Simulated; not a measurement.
Charge is removed step by step from the 6s down level of Rn3+, starting from [Xe] 4f14 5d10 6s(up 1, down 1) 6p3. Method: scalar-relativistic Kohn-Sham, SCAN, spin-polarised, spherical densities, finite nucleus; open shells are filled with parallel spins first (spin-orbit coupling, left out, can overturn this in heavy ions); meta-GGA in the generalised Kohn-Sham scheme; Fermi nuclear charge, rms radius 5.6915 fm; computed with a radial shooting solver on a logarithmic mesh with Libxc functionals.

removed (e)  E - E(0) (eV)  eigenvalue (eV)
0                    0.000          -49.760
0.1                  5.030          -50.776
0.2                 10.152          -51.737
0.3                 15.370          -52.682
0.4                 20.688          -53.629
0.5                 26.099          -54.587
0.6                 31.604          -55.556
0.7                 37.207          -56.536
0.8                 42.905          -57.525
0.9                 48.706          -58.516

The mean slope of the eigenvalue, de/dn, is 9.73 eV per electron.

Cost: 10 timed runs behind this took 0.34 to 0.36 s of wall time each (median 0.34 s), on one thread (processor not recorded).
